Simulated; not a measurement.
Consider the hydrogenolysis of a C–O bond: `OC1(S)C[SiH2]1` + H₂ → `SC1C[SiH2]1` + H₂O.

Calculated with an electronic-structure code (gas phase, PBE0-D4/def2-TZVP geometries, no zero-point term in ΔE). CCSD(T)/CBS adds triple-zeta CCSD(T) − MP2 to the extrapolated MP2 energy (def2 sets, frozen cores). This one scheme is used for every species. DFT in def2-TZVPP. HSE06 is defined as in plane-wave codes. One conformer a species, not always the lowest.

| species | HSE06 energy (Eh) |
| --- | --- |
| `OC1(S)C[SiH2]1` | -842.30485 |
| H₂ | -1.16797 |
| `SC1C[SiH2]1` | -767.13308 |
| H₂O | -76.37727 |

Problem. Work out ΔE.

Solution. ΔE = (-767.13308) + (-76.37727) − (-842.30485) − (-1.16797) = -0.03753 Eh = -98.5 kJ/mol. CCSD(T)/CBS gives -101.5 kJ/mol.

Largest T1 diagnostic among the species: 0.012.

Leaving LDA and LC-ωPBE aside and taking each functional with its dispersion term where it has one, the values, not all of them listed here, spread over 20.4 kJ/mol, from PBE-QIDH to revPBE-D4. LDA lies +11.0 kJ/mol from PBE without D4. At CCSD(T), def2-SVP lies +17.6 kJ/mol from the extrapolated value and def2-TZVPP +2.2 kJ/mol.

Wall times of runs on species here (2 to 11 atoms): revPBE-D4/def2-TZVPP single point (4 runs), 0.1 to 2.5 s each; PBE0-D4/def2-TZVP vibrational analysis (4 runs), 0.15 s to 3.1 min each. They ran on 2 to 4 threads of AMD EPYC 9R45 or Arm Neoverse V2 (where recorded). Some hosts were shared with other jobs. The program was a development build.
